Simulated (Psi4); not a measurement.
Pair of molecules, SMILES F with SMILES CC(C)=O, pulled apart as rigid monomers along the line of their centres of mass from the B3LYP-D3(BJ)/def2-TZVP minimum (SMILES order as in the coordinates).
Starting geometry (charge 0, multiplicity 1):
| atom | x (Å) | y (Å) | z (Å) |
|---|---|---|---|
| F | 0.5477 | -0.2664 | 0.3699 |
| H | -0.0277 | -0.2993 | 1.1296 |
| C | 1.3221 | 0.0352 | 3.5542 |
| C | -0.1622 | -0.2076 | 3.5815 |
| C | -0.8264 | -0.2789 | 4.9288 |
| O | -0.8164 | -0.3404 | 2.5616 |
| H | 1.5133 | 1.0649 | 3.8705 |
| H | 1.8285 | -0.6143 | 4.2708 |
| H | 1.7240 | -0.1113 | 2.5548 |
| H | -1.9077 | -0.2961 | 4.8191 |
| H | -0.4988 | -1.1887 | 5.4398 |
| H | -0.5201 | 0.5624 | 5.5539 |

The numbers are results of SAPT0/jun-cc-pV(D+d)Z (Psi4), not measurements.

| H2···O6 (Å) | electrostatics (kJ/mol) | exchange (kJ/mol) | induction (kJ/mol) | dispersion (kJ/mol) | total |
|---|---|---|---|---|---|
| 1.48 | -107.9 | (withheld) | -57.6 | -18.0 | -50.4 |
| 1.64 | -81.5 | 77.0 | -35.4 | -12.5 | -52.4 |
| 1.87 | -55.7 | 33.4 | -17.3 | (withheld) | -47.0 |

**Question.** Fill in the missing entries.

**Answer.** 
- 1.48, exchange (kJ/mol): 133.1
- 1.87, dispersion (kJ/mol): -7.4
